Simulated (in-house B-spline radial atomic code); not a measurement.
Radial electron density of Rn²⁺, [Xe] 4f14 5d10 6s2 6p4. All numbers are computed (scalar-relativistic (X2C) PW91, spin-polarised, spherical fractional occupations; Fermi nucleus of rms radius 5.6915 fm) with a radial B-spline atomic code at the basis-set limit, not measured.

One-electron X2C: radii and densities carry no picture-change correction, so inner-shell <1/r> comes out high (for 1s by about 2 % at Z = 33, 5 % at 54, 10 % at 75, 30 % at 118) and <r> low.

Columns: r (bohr), 4πr²n(r) (electrons per bohr), bar.

```
0.000233    4.301 #
 0.00029    5.736 ##
0.000362    7.629 ##
0.000452    10.09 ###
0.000565     13.3 ####
0.000705     17.4 #####
 0.00088    22.62 ######
  0.0011    29.24 ########
 0.00137     37.3 ##########
 0.00171    47.18 #############
 0.00214    58.99 ################
 0.00267    72.26 ###################
 0.00333    86.61 #######################
 0.00416    101.2 ###########################
  0.0052    114.3 ##############################
 0.00649      124 #################################
  0.0081    128.4 ##################################
  0.0101    126.3 ##################################
  0.0126    118.9 ################################
  0.0158      110 #############################
  0.0197    106.9 ############################
  0.0246    115.7 ###############################
  0.0307    136.3 ####################################
  0.0383    158.2 ##########################################
  0.0478    165.2 ############################################
  0.0596    150.9 ########################################
  0.0745    131.6 ###################################
   0.093    133.4 ####################################
   0.116    152.5 #########################################
   0.145      151 ########################################
   0.181    116.2 ###############################
   0.226    91.31 ########################
   0.282    101.7 ###########################
   0.352    106.1 ############################
   0.439    77.01 #####################
   0.549     44.6 ############
   0.685     32.8 #########
   0.855    27.91 #######
    1.07    19.04 #####
    1.33    11.04 ###
    1.66    6.688 ##
    2.08    4.229 #
    2.59    2.238 #
    3.24   0.8022 
    4.04   0.1868 
    5.04  0.02569 
     6.3 0.001588 
    7.86 4.159e-05
```

On this grid the curve has 4 maxima, near 0.0081, 0.0478, 0.116, 0.352 bohr.

The 6s up radial function P(r) = rR(r), positive near the nucleus:

```json
{"r (bohr)": "0.000233", "P": "0.02637"}
{"r (bohr)": "0.000362", "P": "0.03507"}
{"r (bohr)": "0.000565", "P": "0.04622"}
{"r (bohr)": "0.00088", "P": "0.06004"}
{"r (bohr)": "0.00137", "P": "0.07656"}
{"r (bohr)": "0.00214", "P": "0.095"}
{"r (bohr)": "0.00333", "P": "0.1121"}
{"r (bohr)": "0.0052", "P": "0.1213"}
{"r (bohr)": "0.0081", "P": "0.1104"}
{"r (bohr)": "0.0126", "P": "0.06348"}
{"r (bohr)": "0.0197", "P": "-0.02923"}
{"r (bohr)": "0.0307", "P": "-0.1346"}
{"r (bohr)": "0.0478", "P": "-0.148"}
{"r (bohr)": "0.0745", "P": "0.03218"}
{"r (bohr)": "0.116", "P": "0.2251"}
{"r (bohr)": "0.226", "P": "-0.2179"}
{"r (bohr)": "0.352", "P": "-0.1842"}
{"r (bohr)": "0.549", "P": "0.4221"}
{"r (bohr)": "0.855", "P": "0.1218"}
{"r (bohr)": "1.33", "P": "-0.7591"}
{"r (bohr)": "2.08", "P": "-0.7482"}
{"r (bohr)": "3.24", "P": "-0.2283"}
{"r (bohr)": "5.04", "P": "-0.01968"}
```

The calculation behind this took 0.33 s on one thread (processor not recorded).
